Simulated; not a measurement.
Values are calculated unless marked as measured or tabulated.
All-electron atom: Mt34+ in [Xe] 4f14 5d(3/2: 4, 5/2: 3) (the NIST ground configuration). Level of theory: Dirac Kohn-Sham, BLYP, spin-unpolarised, spherical densities, finite nucleus; Fermi nuclear charge, rms radius 6.02 fm (estimated from 0.836 A^(1/3) + 0.57 fm) (a radial shooting solver on a logarithmic mesh with Libxc functionals).

X-ray form factor f0, the Fourier transform of the density (f0(0) = 75):

sin(theta)/lambda (1/angstrom),f0 (electrons)
0.05,74.862
0.1,74.450
0.15,73.774
0.2,72.846
0.25,71.686
0.3,70.316
0.4,67.052
0.5,63.282
0.6,59.240
0.8,51.151
1,43.961
1.25,36.805
1.5,31.379
2,23.535

Time and hardware: the run behind this needed 0.16 s on one thread (processor not recorded).
